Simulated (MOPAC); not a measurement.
MOPAC input (PM3):

```
PM3 FORCE THERMO(298,298) PRECISE LET CHARGE=1 GEO-OK AUX(PRECISION=9) THREADS=1
ClMg

Mg    0.00000000 1    0.00000000 1   -1.11312889 1
Cl   -0.00000000 1   -0.00000000 1    0.74801958 1
```

Output:

```
 *******************************************************************************
 **                                                                           **
 **                              MOPAC v23.2.5                                **
 **                                                                           **
 *******************************************************************************
 ** MOPAC's Digital Object Identifier: https://doi.org/10.5281/zenodo.6511958 **
 **                                                                           **
 ** Please cite the open-source release paper for use of this MOPAC version:  **
 ** J. E. Moussa and J. J. P. Stewart (2026)                                  **
 ** MOPAC: An open-source semiempirical molecular orbital program             **
 ** J. Open Source Softw., 11(119), 8025, https://doi.org/10.21105/joss.08025 **
 *******************************************************************************

                              PM3 CALCULATION RESULTS

 *******************************************************************************
 *  PM3        - The PM3 Hamiltonian to be used
 *  GEO-OK     - OVERRIDE INTERATOMIC DISTANCE AND OTHER SAFETY CHECKS
 *
 *
 *
 *                 CHARGE ON SYSTEM = +1
 *
 *
 *
 *  LET        - OVERRIDE SOME SAFETY CHECKS
 *  PRECISE    - TIGHTER CRITERIA TO BE USED
 *  FORCE      - FORCE CALCULATION SPECIFIED
 *  AUX        - OUTPUT AUXILIARY INFORMATION
 *  THERMO     - THERMODYNAMIC QUANTITIES TO BE CALCULATED
 *******************************************************************************
PM3 FORCE THERMO(298,298) PRECISE LET CHARGE=1 GEO-OK AUX(PRECISION=9) THREADS=1
 ClMg

   ATOM   CHEMICAL          X               Y               Z
  NUMBER   SYMBOL      (ANGSTROMS)     (ANGSTROMS)     (ANGSTROMS)

     1      Mg          0.00000000  *   0.00000000  *  -1.11312889  *
     2      Cl         -0.00000000  *  -0.00000000  *   0.74801958  *

          CARTESIAN COORDINATES

    NO.       ATOM           X           Y           Z

     1        Mg          0.0000      0.0000     -1.1131
     2        Cl         -0.0000     -0.0000      0.7480

 Mg: (PM3): J. J. P. STEWART, J. COMP. CHEM. 12, 320-341 (1991).
 Cl: (PM3): J. J. P. STEWART, J. COMP. CHEM. 10, 209 (1989).

           Empirical Formula: Mg Cl  =     2 atoms

      MOLECULAR POINT GROUP   :   C*v

      RHF CALCULATION, NO. OF DOUBLY OCCUPIED LEVELS = 4

          HEAT OF FORMATION =     163.436151 KCALS/MOLE

          CARTESIAN COORDINATE DERIVATIVES

   NUMBER  ATOM         X            Y            Z

     1      Mg      0.000962     0.000000     0.000000
     2      Cl     -0.000962     0.000000     0.000000

 DIPOLE           X         Y         Z       TOTAL
 POINT-CHG.    -0.394     0.000     0.000     0.394
 HYBRID        -1.453     0.000     0.000     1.453
 SUM           -1.847     0.000     0.000     1.847

          GRADIENT NORM =   0.00136

          MOLECULAR WEIGHT =   59.76

          ROTATIONAL CONSTANTS IN CM(-1)

          A =    0.00000000   B =    0.33750631   C =    0.33750631

           PRINCIPAL MOMENTS OF INERTIA IN UNITS OF 10**(-40)*GRAM-CM**2

          A =        0.0000   B =       82.9399   C =       82.9399

          ORIENTATION OF MOLECULE IN FORCE CALCULATION

    NO.       ATOM         X         Y         Z

     1         Mg      -1.1042    0.0000    0.0000
     2         Cl       0.7570    0.0000   -0.0000

    FIRST DERIVATIVES WILL BE USED IN THE CALCULATION OF SECOND DERIVATIVES

    FOR POINT-GROUP C*v  THERE ARE  84 UNIQUE SYMMETRY FUNCTIONS.

(To convert to Hartree/Bohr^2, multiply by (10^(-21) x N x a0^2)/(4.184 x 627.51) =  0.0642)

           FORCE MATRIX IN MILLIDYNES/ANGSTROM

                 Mg  1      Cl  2
 ------------------------------
    Mg    1   7.684909
    Cl    2   7.684763   7.684618

          HEAT OF FORMATION =     163.436151 KCALS/MOLE

          ZERO POINT ENERGY       1.360 KCAL/MOL

           NORMAL COORDINATE ANALYSIS (Total motion = 1 Angstrom)

   Root No.       1

                 1 Sig

                 951.1

           1    0.5933
           2    0.0000
           3   -0.0000
           4   -0.4067
           5    0.0000
           6    0.0000

           MASS-WEIGHTED COORDINATE ANALYSIS (NORMAL COORDINATES)

   Root No.       1

                 1 Sig

                 951.1

           1    0.7702
           2    0.0000
           3   -0.0000
           4   -0.6377
           5    0.0000
           6    0.0000

          DESCRIPTION OF VIBRATIONS

 VIBRATION          1    1Sig        ATOM PAIR     ENERGY CONTRIBUTION    RADIAL
 FREQUENCY           951.07         Mg1 -- Cl2        +100.0% (100.0%)    100.0%
 TRANSITION DIPOLE   4.2372
 TRAVEL (Ang.)       0.0701
 REDUCED MASS       14.4196
 EFFECTIVE MASS     28.5860
 FORCE CONSTANT      7.6848

      SYMMETRY NUMBER FOR POINT-GROUP C*v =  1

          SYSTEM IS A GROUND STATE

 ClMg

          MOLECULE IS LINEAR

          THERE ARE  1 GENUINE VIBRATIONS IN THIS SYSTEM
          THIS THERMODYNAMICS CALCULATION IS LIMITED TO
          MOLECULES WHICH HAVE NO INTERNAL ROTATIONS

                    CALCULATED THERMODYNAMIC PROPERTIES
                                          *
   TEMP. (K)   PARTITION FUNCTION   H.O.F.    ENTHALPY  HEAT CAPACITY ENTROPY
                                   KCAL/MOL   CAL/MOLE    CAL/K/MOL  CAL/K/MOL

 298.00  VIB.     0.1010D+01                    27.8383     0.4334     0.1137
         ROT.     0.6137D+03                   592.1869     1.9872    14.7440
         INT.     0.6200D+03                   620.0252     2.4206    14.8577
         TRA.     0.4466D+27                  1480.4672     4.9680    38.1810
         TOT.                      163.436    2100.4923     7.3886    53.0387

   *: NOTE: HEATS OF FORMATION ARE RELATIVE TO THE
            ELEMENTS IN THEIR STANDARD STATE AT 298K
              (=  Standard Enthalpy of Formation).

            Hvib:  Zero-point energy is not included.
                   frequencies of less than zero cm-1 are not included.
            Hrot = (3/2)RT
            Htra = (3/2)RT + pV = (5/2)RT

            Heat capacity is Cp, not Cv

          For more information, see: HTTP://OpenMOPAC.net/Manual/thermochemistry.html

           FORCE CONSTANT IN CARTESIAN COORDINATES (Millidynes/A)

    ATOM   CHEMICAL       X               Y               Z
   NUMBER   SYMBOL  FORCE CONSTANT  FORCE CONSTANT  FORCE CONSTANT

      1      Mg        7.684764       -0.000380       -0.000380
      2      Cl        7.684763       -0.000380       -0.000380

 **********************
 *                    *
 * JOB ENDED NORMALLY *
 *                    *
 **********************

 == MOPAC DONE ==
```

The dipole moment of an ion depends on the origin.
